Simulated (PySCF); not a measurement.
SMILES C#CBBr, C$_{2}$H$_{2}$BBr: shieldings with and without spin–orbit coupling

Atoms are numbered as in `[CH:1]#[C:2][BH:3][Br:4]` (H(Xn): hydrogen on atom n).

[PySCF 2.14.0: GIAO shieldings; PBE0/pcJ-1 (dyall-v2z on Br), gas phase, Gaussian nuclear model, PBE0-D3(BJ)/def2-SVP geometry]

Isotropic shieldings, Schrödinger Hamiltonian:
| atoms | σ (ppm) |
| --- | --- |
| Br4 | 1938 |
| C1 | 53.7 |
| C2 | 89.4 |
| B3 | 36.3 |
| H(C1) | 26.50 |
| H(B3) | 24.57 |

(1) How do these values change with scalar relativity and with spin–orbit coupling?

(2) How much does spin–orbit coupling lower the total energy, and what happens to the HOMO–LUMO gap?

## Answers

(1) 
```tsv
atoms	place against the nearest atom past Zn	scalar change	spin change	σ, full (ppm)
Br4	itself	-21	+315	2232
C1	3 bonds away	+0.3	+1.0	55.0
C2	2 bonds away	+0.1	-1.9	87.6
B3	bonded	-0.5	+9.2	45.0
H(C1)	4 bonds away	0.00	-0.12	26.38
H(B3)	2 bonds away	-0.02	-1.32	23.22
```

Scalar change: spin-free X2C less non-relativistic. Spin change: spin–orbit X2C less spin-free X2C; at a heavy nucleus it also holds the spin-dependent field terms, which shield all compounds of the element alike (a few ppm at F already). Among H and C the largest spin change is at C2 (2 bonds away): deshielded by 1.9 ppm, so its chemical shift rises against a spin-free estimate.

(2) With screened-nuclear spin–orbit coupling the energy falls by 2.1 eV, nearly all of it in the cores of the heavy atoms; the gap goes from 5.80 to 5.75 eV.

Run times: 3 timed runs behind this (PBE0/pcJ-1 Br:dyall-v2z NMR shielding; inputs of 6 atoms) took 14 to 49 s of wall time each, on one thread of Arm Neoverse V2. The hosts were shared with other jobs.
